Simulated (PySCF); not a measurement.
Delta-SCF ions had no search for a lower state. Excitations are Tamm–Dancoff values on a coarser integration grid. The basis has no diffuse functions, so Rydberg states are missing or too high.

# (C6H5Si)4S6 (charge 0, multiplicity 1)

Computed with PBE0-D3(BJ)/def2-SVP // PBE-D3(BJ)/def2-SVP (PySCF).

```yaml
HOMO: -7.15 eV
dipole_moment: 0.03 D
LUMO: -1.28 eV
HOMO–LUMO gap: 5.87 eV
S1 excitation (TDA): 4.96 eV
S1 oscillator strength: 0.000
vertical ionisation energy (Delta-SCF): 8.24 eV
total_energy: -4470.1186 Ha
cost: roughly 9 core-hours
```

```xyz
54

Si     1.1642     1.2302     1.2113
Si     1.2334    -1.1652    -1.1849
Si    -1.2316     1.1641    -1.1860
Si    -1.1645    -1.2313     1.2102
S      2.5445     0.0517     0.0220
S     -0.0539     2.5432     0.0064
S     -0.0008    -0.0005     2.5581
S     -2.5437    -0.0528     0.0197
S      0.0546    -2.5442     0.0064
S      0.0016    -0.0004    -2.5311
C      2.2419     2.3092     2.2961
C      2.7880     1.7899     3.4913
C      3.6219     2.5822     4.2936
C      3.9203     3.9001     3.9110
C      3.3839     4.4255     2.7247
C      2.5497     3.6348     1.9205
H      2.5553     0.7581     3.7997
H      4.0395     2.1693     5.2244
H      4.5739     4.5216     4.5422
H      3.6145     5.4588     2.4240
H      2.1310     4.0540     0.9918
C      2.3022    -2.2462    -2.2763
C      1.6914    -3.0284    -3.2830
C      2.4669    -3.8584    -4.1049
C      3.8596    -3.9166    -3.9314
C      4.4759    -3.1437    -2.9349
C      3.7017    -2.3130    -2.1107
H      0.5998    -2.9852    -3.4270
H      1.9822    -4.4630    -4.8866
H      4.4677    -4.5680    -4.5776
H      5.5672    -3.1867    -2.7977
H      4.1928    -1.7100    -1.3304
C     -2.2996     2.2457    -2.2776
C     -3.7000     2.3074    -2.1173
C     -4.4735     3.1388    -2.9413
C     -3.8557     3.9175    -3.9324
C     -2.4621     3.8644    -4.1006
C     -1.6873     3.0336    -3.2789
H     -4.1922     1.6998    -1.3413
H     -5.5654     3.1778    -2.8082
H     -4.4633     4.5696    -4.5784
H     -1.9763     4.4736    -4.8780
H     -0.5950     2.9944    -3.4185
C     -2.2437    -2.3098     2.2940
C     -2.5505    -3.6358     1.9189
C     -3.3865    -4.4258     2.7220
C     -3.9255    -3.8993     3.9067
C     -3.6278    -2.5812     4.2888
C     -2.7922    -1.7896     3.4876
H     -2.1299    -4.0557     0.9914
H     -3.6165    -5.4594     2.4216
H     -4.5805    -4.5202     4.5370
H     -4.0475    -2.1674     5.2183
H     -2.5603    -0.7574     3.7956
```
Charge 0, spin multiplicity 1.
